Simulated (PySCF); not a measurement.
## $^{29}$Si chemical shifts

Theory: GFN2-xTB geometry, PBE0/pcSseg-1 with gauge-including orbitals, in PySCF 2.14 (one conformer, no solvent model, rapidly exchanging positions averaged, non-relativistic Hamiltonian).

Shieldings were converted by a linear fit to measured shifts: $^{29}$Si: δ = 279.94 − 0.822σ (rms 8.9 ppm, 72 shifts, 25.8 ppm with the 6 outliers that the fit left out vs TMS, solution or neat liquid). Occasional misses reach two or three times the rms, and more in compound classes unlike the fitted ones.

Question: Give the $^{29}$Si shifts of `N#C[SiH2][SiH2][C@H](F)[SiH3]`, `C[SiH2]OC(C)=O`, `[SiH3]C1=C[SiH2][C@H]1CCCl`, `CC1=C[SiH2][C@H]1C[SiH2]Cl`, `CCC1=C(SC)[SiH2]C=CO1`, `FC(F)C[C@H]1C[SiH2]C=C1[SiH3]`, `CO[C@H]1OC[SiH2]1`.

Answer: 
```
                                                              compound                                            environment  δ (ppm)
                     [N:1]#[C:2][SiH2:3][SiH2:4][C@H:5]([F:6])[SiH3:7]                      Si4: silicon bonded to C, Si, 2 H    -65.4
                     [N:1]#[C:2][SiH2:3][SiH2:4][C@H:5]([F:6])[SiH3:7]                          Si7: silicon bonded to C, 3 H    -65.6
                     [N:1]#[C:2][SiH2:3][SiH2:4][C@H:5]([F:6])[SiH3:7]                      Si3: silicon bonded to C, Si, 2 H    -94.8
                                                        C[SiH2]OC(C)=O                            silicon bonded to C, O, 2 H    -20.5
             [SiH3:1][C:2]1=[CH:3][SiH2:4][C@H:5]1[CH2:6][CH2:7][Cl:8]  Si4: silicon bonded to 2 C, 2 H, in a 4-membered ring    -34.3
             [SiH3:1][C:2]1=[CH:3][SiH2:4][C@H:5]1[CH2:6][CH2:7][Cl:8]                          Si1: silicon bonded to C, 3 H    -77.8
             [CH3:1][C:2]1=[CH:3][SiH2:4][C@H:5]1[CH2:6][SiH2:7][Cl:8]                      Si7: silicon bonded to C, Cl, 2 H    -18.9
             [CH3:1][C:2]1=[CH:3][SiH2:4][C@H:5]1[CH2:6][SiH2:7][Cl:8]  Si4: silicon bonded to 2 C, 2 H, in a 4-membered ring    -44.0
                                                 CCC1=C(SC)[SiH2]C=CO1       silicon bonded to 2 C, 2 H, in a 6-membered ring    -74.6
[F:1][CH:2]([F:3])[CH2:4][C@H:5]1[CH2:6][SiH2:7][CH:8]=[C:9]1[SiH3:10]  Si7: silicon bonded to 2 C, 2 H, in a 5-membered ring    -34.5
[F:1][CH:2]([F:3])[CH2:4][C@H:5]1[CH2:6][SiH2:7][CH:8]=[C:9]1[SiH3:10]                         Si10: silicon bonded to C, 3 H    -69.3
                                                     CO[C@H]1OC[SiH2]1       silicon bonded to 2 C, 2 H, in a 4-membered ring    -22.0
```

Cost: 7 timed runs behind this (PBE0/pcSseg-1 NMR shielding; inputs of 14 to 22 atoms) needed 14 s to 2.9 min of wall time each (median 75 s), on one thread of various AMD EPYC, Arm Neoverse and Intel Xeon processors (where recorded). Some hosts were shared with other jobs.
